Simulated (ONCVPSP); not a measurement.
# Transferability test, ONCV potential for Cf (Z = 98)

- Element: californium (Cf)
- Generator: ONCVPSP 4.0.1
- Type: optimised norm-conserving Vanderbilt (ONCV)
- Functional: PBEsol
- Relativity: scalar-relativistic
- Frozen core: [Xe] 4f14 5d10
- Valence charge: 20
- Reference configuration: 5f9.5 6s2 6p6 6d0.5 7s2
- Partial waves: 6s+7s: rc 1.85 bohr, ncon 4, nbas 7, qcut 6.7 1/bohr, 3 projectors, debl 3.7 Ha; 6p: rc 2.30 bohr, ncon 4, nbas 8, qcut 7.5 1/bohr, 3 projectors, debl 2.5 Ha; 6d: rc 2.90 bohr, ncon 4, nbas 7, qcut 3.8 1/bohr, 3 projectors, debl 0.8 Ha; 5f: rc 1.55 bohr, ncon 3, nbas 7, qcut 9.1 1/bohr, local
- Local potential: the f channel
- Core correction: Teter function fitted to the true core (icmod 2), fcfact 0.3

Energies are relative to the spin-unpolarised reference configuration 5f9.5 6s2 6p6 6d0.5 7s2; without spin polarisation the order of configurations can differ from experiment. Not all tests gave a result: 1 of 4 tests not solved or not reliable.

```
valence configuration  charge  ΔE all-electron (eV)  error AE − PS (meV)
 5f10 6s2 6p6 6d0 7s2       0                -2.077                  -29
 5f10 6s2 6p6 6d0 7s1      +1                 4.539                  -32
  5f9 6s2 6p6 6d1 7s2       0                 2.873                  +20
```

Levels in the configuration 5f10 6s2 6p6 6d0 7s1:

| level | all-electron (eV) | pseudo (eV) |
| --- | --- | --- |
| 5f | -10.725 | -10.716 |
| 6s | -63.064 | -63.008 |
| 6p | -30.868 | -30.836 |
| 7s | -9.346 | -9.343 |

Note: ghosts flagged at negative energy: s at -100.8 eV; GHOST(+) flagged for d at 144.9 eV, p at 319.3 eV. A true bound ghost makes a file unfit for plane-wave use.

Timing: the ONCVPSP run behind this took 9.2 s of wall time on one thread (processor not recorded).
